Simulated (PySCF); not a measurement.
Trends in electronic spectra. Method: PySCF 2.14.0, density-fitted response routines, TDDFT B3LYP/def2-SVPD, vertical, gas phase, core orbitals frozen in the response, def2 core potentials past Kr. Geometries: PBE0-D3(BJ)/def2-SVP; one conformer of each isolated species. Triplets are in the Tamm–Dancoff approximation. Atoms past krypton carry core potentials; spin–orbit coupling is left out.

Problem. Rank by computed lowest singlet excitation energy, lowest first.
A. `[AsH3]->[Cu][c]1ccccc1`
B. `O[SiH]1OCCCO1`
C. `[CH3][Cd][Br]`
D. `[H][In]([H])[O]CC`

Solution. A (3.85 eV), D (4.36 eV), C (5.35 eV), B (7.28 eV).

```json
{"SMILES": "[AsH3]->[Cu][c]1ccccc1", "S1 (eV)": "3.85", "HOMO (eV)": "-5.87", "gap (eV)": "4.73", "LUMO (eV)": "-1.15", "first f ≥ 0.01 (nm)": "322", "S1 mainly": "H→L+1 (98%)"}
{"SMILES": "[H][In]([H])[O]CC", "S1 (eV)": "4.36", "HOMO (eV)": "-7.02", "gap (eV)": "5.22", "LUMO (eV)": "-1.80", "first f ≥ 0.01 (nm)": "271", "S1 mainly": "H-1→L (99%)"}
{"SMILES": "[CH3][Cd][Br]", "S1 (eV)": "5.35", "HOMO (eV)": "-7.64", "gap (eV)": "6.34", "LUMO (eV)": "-1.30", "first f ≥ 0.01 (nm)": "232", "S1 mainly": "H-1/H→L (99%)"}
{"SMILES": "O[SiH]1OCCCO1", "S1 (eV)": "7.28", "HOMO (eV)": "-8.00", "gap (eV)": "8.13", "LUMO (eV)": "0.13", "first f ≥ 0.01 (nm)": "167", "S1 mainly": "H→L (91%)"}
```

H and L stand for HOMO and LUMO. A slash joins orbitals within 0.01 eV of each other, whose weights are summed (≥ marks a lower bound).

Cost: 4 timed runs behind this (TDDFT B3LYP/def2-SVPD; inputs of 6 to 16 atoms) took 19 s to 7.2 min of wall time each, on one thread of Arm Neoverse N1 or Arm Neoverse V1 (where recorded). Some hosts were shared with other jobs.
